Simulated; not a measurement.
Reactions of `CC(C)[NH][Hf]([OH])([OH])[OH]`.

Program: an electronic-structure code. Geometries: PBE0-D4/def2-TZVP. ΔE: electronic, gas phase. CBS: MP2 limit from def2 TZ/QZ plus the TZ coupled-cluster correction, frozen cores. Elements past krypton have def2 core potentials. For Hf, In, Sn outer-core shells are correlated without core-valence functions, which leaves a few kJ/mol of doubt a bond. Each species was taken in one conformer, which may not be the lowest.

```tsv
reaction	MP2/CBS(def2) (kJ/mol)	CCSD/CBS(def2) (kJ/mol)	CCSD(T)/CBS(def2) (kJ/mol)
`CC(C)[NH][Hf]([OH])([OH])[OH]` + `[OH][Sn][F]` → `CC(C)[O][Sn][F]` + `[NH2][Hf]([OH])([OH])[OH]`	3	-1	0
`CC(C)[NH][Hf]([OH])([OH])[OH]` + CH₃NH₂ → `[NH2][Hf]([OH])([OH])[OH]` + `CNC(C)C`	-5	-7	-5
`CC(C)[NH][Hf]([OH])([OH])[OH]` → `[NH2][Hf]([OH])([OH])[OH]` + `C=CC`	87	74	78
`CC(C)[NH][Hf]([OH])([OH])[OH]` + `O=C=[N][InH][Cl]` → `O=C=[N][Hf]([OH])([OH])[OH]` + `CC(C)[NH][InH][Cl]`	-39	-38	-37
```

Largest T1 diagnostic: 0.018, for `[OH][Sn][F]`.

Wall-clock times of runs on species here: PBE0-D4/def2-TZVP vibrational analysis (7 runs), 15 s to 4.1 min each. They ran on 2 to 4 threads of Arm Neoverse V1 or Arm Neoverse V2 (where recorded). Some shared hosts; development build.
